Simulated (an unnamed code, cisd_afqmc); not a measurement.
System: GaH2Br, charge 0, singlet. GaH2Br (SMILES [GaH2][Br]).
B3LYP-D3(BJ)/def2-TZVP minimum from the unnamed code:
```xyz
4

Ga    -0.6206    -0.9799     0.1611
H     -0.0578    -1.9535     1.2387
H     -1.8879    -1.1187    -0.7336
Br     0.6053     0.9557    -0.1571
```
Charge 0, spin multiplicity 1.

Total energies in cc-pVDZ, 12 correlated electrons, 28 frozen orbitals. Open shells are spin-unrestricted; no spin-orbit coupling. Cores are frozen in correlated methods (noble-gas shells, and filled d and f shells in the p block). No relativity. The Monte Carlo rows (phaseless AFQMC, CISD trial, step 0.005/hartree) carry one-sigma bars that omit the constraint's bias. Outlying blocks are dropped, and bars are widened where a walk drifts. Over all cases where full CI ran beside it in this data, AFQMC minus full CI had a median of +0.1 mEh and passed +0.4 mEh in a tenth of the cases. Spin-orbit terms, left out, reach several kcal/mol for Br and I, and more for heavier atoms.

| method | program | energy (Eh) | minus CCSDTQ (mEh) |
|---|---|---|---|
| HF | unnamed code | -4496.81241 | 210.53 |
| MP2 | unnamed code | -4496.99175 | 31.19 |
| CCSD | unnamed code | -4497.01825 | 4.69 |
| CCSD(T) | unnamed code | -4497.02202 | 0.92 |
| CCSDT(Q) | unnamed code | -4497.02294 | 0.00 |
| CCSDTQ | unnamed code | -4497.02294 | 0.00 |
| AFQMC/CISD | cisd_afqmc | -4497.0230 ± 0.0002 | 0.0 ± 0.2 |

Rough core times of the unnamed code's runs on a shared machine: CCSD(T) under 20 s, CCSDT(Q) under 20 s, CCSDTQ 6 min.
